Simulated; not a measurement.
Question: All-electron atom: Ac18+ in [Xe] 4f14 5d3. Method: Dirac Kohn-Sham, exchange-only PBE, spin-unpolarised, spherical densities, finite nucleus; open shells fill j = l - 1/2 first; Fermi nuclear charge, rms radius 5.6697 fm; computed with a radial shooting solver on a logarithmic mesh with Libxc functionals.

Spin-orbit splittings of the eigenvalues, e(l+1/2) - e(l-1/2), with zeta = 2 splitting/(2l+1) and mean radii in bohr:

| shell | occ. | splitting (eV) | zeta (eV) | <r> j=l-1/2 | <r> j=l+1/2 |
|---|---|---|---|---|---|
| 2p | 6 | 3250 | 2167 | 0.04832 | 0.05814 |
| 3p | 6 | 742.8 | 495.2 | 0.1454 | 0.1631 |
| 3d | 10 | 153.4 | 61.37 | 0.1409 | 0.1462 |
| 4p | 6 | 191.4 | 127.6 | 0.3356 | 0.3710 |
| 4d | 10 | 35.69 | 14.27 | 0.3689 | 0.3796 |
| 4f | 14 | 9.106 | 2.602 | 0.3709 | 0.3762 |
| 5p | 6 | ? | ? | 0.7136 | 0.7765 |
| 5d | 3 | 8.368 | 3.347 | 0.8382 | 0.8564 |

Estimate the 5p splitting.

Answer: 48.92 eV (zeta = 32.62 eV).

The calculation behind this took 0.13 s (wall time) on one thread (processor not recorded).
